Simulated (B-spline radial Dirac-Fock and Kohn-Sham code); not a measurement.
Fr⁺: non-radiative channels of the 4f5/2 vacancy

System: the Fr⁺ ion, configuration [Xe] 4f14 5d10 6s2 6p6, inside a Watson sphere of charge -1 and radius 1.6 Å (a model of the Madelung potential; inside it an electron's potential energy is raised by 9.0 eV).

These are calculated numbers from a B-spline atomic structure program; the model is one-electron (LDA, Dirac) transition rates at Dirac-Fock energies. Kinetic energies are configuration averages from the vacuum level; the two-hole energies are estimated from single-hole states.

| transition | kinetic energy (eV) | width (meV) | share (%) |
| --- | --- | --- | --- |
| N6-O2O5 | 0.69 | 13.4 | 10.2 |
| N6-O3O4 | 31.75 | 17.9 | 13.6 |
| N6-O2P1 | 32.93 | 5.36 | 4.1 |
| N6-O3O5 | 38.02 | 8.60 | 6.5 |
| N6-O2P2 | 50.28 | 2.38 | 1.8 |
| N6-O2P3 | 55.88 | 4.13 | 3.1 |
| N6-O3P1 | 68.66 | 2.44 | 1.8 |
| N6-O3P2 | 85.70 | 2.41 | 1.8 |
| N6-O3P3 | 91.63 | 1.40 | 1.1 |
| N6-O4O4 | 116.7 | 21.4 | 16.3 |
| N6-O4O5 | 121.6 | 30.9 | 23.4 |
| N6-O5O5 | 126.9 | 3.38 | 2.6 |
| N6-O4P1 | 152.9 | 1.83 | 1.4 |
| N6-O5P1 | 157.9 | 0.570 | 0.4 |
| N6-O4P2 | 170.0 | 5.31 | 4.0 |
| N6-O5P2 | 174.9 | 4.15 | 3.1 |
| N6-O4P3 | 175.6 | 3.78 | 2.9 |
| N6-O5P3 | 180.7 | 1.73 | 1.3 |

Channels within a few eV of threshold rest on estimated energies and may be closed in reality. The listed channels hold 99 % of the non-radiative rate. Summed by principal shells, of 0.132 eV in all: NOO 72.6 %, NOP 26.9 %, NPP 0.5 %.
